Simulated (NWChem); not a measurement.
Species: C2H9AlO; SMILES of its parts CO.[AlH2][CH3]

```xyz
13

Al     0.6545    -0.7799    -0.1989
H      0.9925    -0.3182    -1.7056
H      1.9134    -1.0164     0.7780
C     -1.0029    -1.8069     0.0900
H     -1.2599    -1.9047     1.1581
H     -0.8912    -2.8319    -0.3055
H     -1.8769    -1.3728    -0.4259
C     -0.4939     2.0333    -0.1221
O      0.2315     1.0314     0.5824
H     -0.8042     2.8310     0.5681
H     -1.3880     1.5484    -0.5327
H      0.1008     2.4480    -0.9501
H      1.0039     1.3990     1.0306
```
Atoms are numbered in this order, from 1.

Program: NWChem. Geometry: optimised at PBE0/def2-SVP. Vzz is the largest principal value of the second derivative of the potential at the nucleus (NWChem prints the opposite sign); η is the asymmetry. Non-relativistic.

For level B3LYP/def2-TZVP:

- Vzz Al1 (a.u.): 1.016
- η Al1: 0.17
- Vzz O9 (a.u.): -1.816

Question: How do the values read with level PBE/def2-SVP instead?

Answer: The vzz Al1 (a.u.) comes out as 0.870 and the η Al1 is 0.06. The vzz O9 (a.u.) is -1.772.
